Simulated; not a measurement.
Computed with an electronic-structure code on PBE0-D4/def2-TZVP structures; ΔE is electronic, products minus reactants. CCSD(T)/CBS adds triple-zeta CCSD(T) − MP2 to the extrapolated MP2 energy (def2 sets, frozen cores). This one scheme is used for every species. DFT in def2-TZVPP. B3LYP here is the variant with VWN-RPA as its local correlation; programs differ in this. For Ge outer-core shells are correlated without core-valence functions, which leaves a few kJ/mol of doubt a bond. Scalar relativity is left out up to krypton. One conformer a species, not always the lowest.

Reaction (substitution at a C–B bond): `FB(S)[CH2][GeH3]` + `N[SiH3]` → `[SiH3]N[CH2][GeH3]` + `FBS`

| level | ΔE (kJ/mol) |
| --- | --- |
| PBE-D4 | 107.2 |
| B3LYP-D4 | 105.8 |
| ωB97X-V | 108.2 |
| B2PLYP | 108.8 |
| PBE | 107.1 |
| r2SCAN | 114.9 |
| PBE0 | 111.0 |
| HF/def2-QZVPP | 106.2 |

Problem. What does CCSD(T)/CBS give? (Best estimate.)

Solution. The calculation gave: +111.8 kJ/mol. The listed levels differ from it by -4.6, -6.0, -3.6, -3.0, -4.7, 3.1, -0.8, -5.6 kJ/mol.

Largest T1 diagnostic among the species: 0.014.

In def2-TZVPP, CCSD(T) changes the Hartree–Fock value by +3.7 kJ/mol (the triples alone add +0.2 kJ/mol) and MP2 changes it by +8.2 kJ/mol. From PBE to PBE0 (25 % exact exchange), in def2-TZVPP and without D4, ΔE moves by +3.9 kJ/mol.

CCSD(T)/CBS has its own doubt, a few kJ/mol and more with outer-core shells, so smaller differences from it don't rank the levels.

Wall-clock times of runs on species here (5 to 13 atoms): PBE-D4/def2-TZVPP single point (4 runs), 0.65 to 4.9 s each; wB97X-V/def2-TZVPP single point (4 runs), 1.8 to 18 s each; PBE0-D4/def2-TZVP relaxation (4 runs), 3.8 s to 1.8 min each; CCSD(T)/def2-TZVPP single point (4 runs), 3.6 s to 8.9 min each. They ran on 2 to 4 threads of various Arm Neoverse processors (where recorded). Some hosts were shared, and the program was a development build.
